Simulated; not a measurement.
Reactions of `O[SiH]([SiH3])CCl`.

Computed with an electronic-structure code on PBE0-D4/def2-TZVP structures; ΔE is electronic, products minus reactants. CBS: MP2 limit from def2 TZ/QZ plus the TZ coupled-cluster correction, frozen cores. This one scheme is used for every species. Functionals use def2-TZVPP. B3LYP here is the variant with VWN-RPA as its local correlation; programs differ in this. def2 core potentials past Kr. For I outer-core shells are correlated without core-valence functions, which leaves a few kJ/mol of doubt a bond. Each species was taken in one conformer, which may not be the lowest. Close contacts that the SMILES don't draw, and that count in the energies: Cl···Al 2.56 Å in `[AlH2][SiH]([SiH3])CCl`.

| reaction | CCSD/CBS(def2) (kcal/mol) | B3LYP-D4 (kcal/mol) | PBE-D4 (kcal/mol) | MP2/CBS(def2) (kcal/mol) | CCSD(T)/CBS(def2) (kcal/mol) |
| --- | --- | --- | --- | --- | --- |
| `O[SiH]([SiH3])CCl` + NH₃ → `N[SiH](O)CCl` + SiH₄ | -18.7 | -18.1 | -14.0 | -19.8 | -18.2 |
| `O[SiH]([SiH3])CCl` + H–F → `O[SiH](F)CCl` + SiH₄ | -39.3 | -39.1 | -33.6 | -39.2 | -38.3 |
| `O[SiH]([SiH3])CCl` + H₂ → `O[SiH2]CCl` + SiH₄ | -7.3 | -5.8 | -2.2 | -5.9 | -6.0 |
| `O[SiH]([SiH3])CCl` + H₂O → `O[SiH](O)CCl` + SiH₄ | -28.7 | -28.2 | -23.2 | -29.2 | -27.9 |
| `O[SiH]([SiH3])CCl` → `O[SiH2]CCl` + `[SiH2]` | 53.9 | 54.9 | 59.2 | 58.6 | 55.2 |
| `O[SiH]([SiH3])CCl` + H₂S → `O[SiH]([SiH3])S` + `CCl` | -16.1 | -16.2 | -16.7 | -17.0 | -16.0 |
| `O[SiH]([SiH3])CCl` + HI → `ClCI` + `O[SiH2][SiH3]` | 14.3 | 14.3 | 13.6 | 13.0 | 13.9 |
| `O[SiH]([SiH3])CCl` + H₂ → `[SiH3][SiH2]CCl` + H₂O | 16.0 | 17.5 | 15.7 | 18.0 | 16.6 |
| `O[SiH]([SiH3])CCl` + `[AlH3]` → `[AlH2][SiH]([SiH3])CCl` + H₂O | 14.4 | 15.0 | 7.7 | 13.8 | 12.8 |
| `O[SiH]([SiH3])CCl` + `C[SiH2][AlH][OH]` → `C[SiH2][AlH][O][SiH3]` + `O[SiH2]CCl` | -27.9 | -26.8 | -20.3 | -28.5 | -26.9 |

Largest T1 diagnostic: 0.014, for `[SiH2]`.

Wall times of runs on species here (2 to 14 atoms): PBE-D4/def2-TZVPP single point (22 runs), 0.1 to 3.4 s each on 2 to 4 threads; B3LYP-D4/def2-TZVPP single point (22 runs), 0.1 to 7.5 s each on 2 to 4 threads; CCSD(T)/def2-TZVPP single point (22 runs), 0.1 s to 7.6 min each on 2 to 4 threads, plus one NVIDIA H100 GPU for one of the runs; PBE0-D4/def2-TZVP relaxation (22 runs), 0.15 s to 2.2 min each on 2 to 4 threads. They ran on various AMD EPYC, Arm Neoverse and Intel Xeon processors (where recorded). Some hosts and some GPUs were shared, so the times are rough. The program was a development build.
